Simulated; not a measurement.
Consider the formal exchange of groups at the Si–C bond: `[SiH3][SiH2]CS` + `C=COCCC` → `C=CO[SiH2][SiH3]` + `CCCCS`.

Program: an electronic-structure code. Geometries: PBE0-D4/def2-TZVP. ΔE: electronic, gas phase. CCSD(T)/CBS is the MP2 limit (def2-TZVPP, def2-QZVPP) plus CCSD(T) − MP2 in def2-TZVPP, frozen cores. Functionals use def2-TZVPP. B3LYP here is the variant with VWN-RPA as its local correlation; programs differ in this. Each species was taken in one conformer, which may not be the lowest.

Q: Is it downhill or uphill in electronic energy at CCSD(T)/CBS, and by how much? (Best estimate.)

A: The calculation gave: Downhill: ΔE = -110.1 kJ/mol.

Q: What do these levels give: PBE-D4, r2SCAN-D4, B3LYP-D4, ωB97M-V, B2PLYP, PBE, B3LYP, MP2/def2-TZVPP, SCS-MP2/def2-QZVPP, HF/CBS(def2), MP2/CBS(def2), CCSD/CBS(def2)? (Best estimate.)

A: the program gave: PBE-D4 -94.7, r2SCAN-D4 -102.9, B3LYP-D4 -107.5, ωB97M-V -105.6, B2PLYP -110.3, PBE -95.2, B3LYP -108.4, MP2/def2-TZVPP -112.6, SCS-MP2/def2-QZVPP -115.8, HF/CBS(def2) -122.9, MP2/CBS(def2) -114.2, CCSD/CBS(def2) -113.0 kJ/mol.

Largest T1 diagnostic among the species: 0.013.

In def2-TZVPP, CCSD(T) changes the Hartree–Fock value by +13.0 kJ/mol (the triples alone add +2.9 kJ/mol) and MP2 changes it by +8.9 kJ/mol. From PBE to PBE0 (25 % exact exchange), in def2-TZVPP and without D4, ΔE moves by −5.1 kJ/mol.

Wall times of runs on species here (12 to 16 atoms): PBE-D4/def2-TZVPP single point (4 runs), 1.5 to 10 s each on 2 to 4 threads, plus one NVIDIA H100 GPU for one of the runs; PBE0-D4/def2-TZVP vibrational analysis (2 runs), 3.8 to 4.7 min each on 4 threads. They ran on various AMD EPYC, Arm Neoverse and Intel Xeon processors. The hosts and some GPUs were shared with other jobs. The program was a development build.
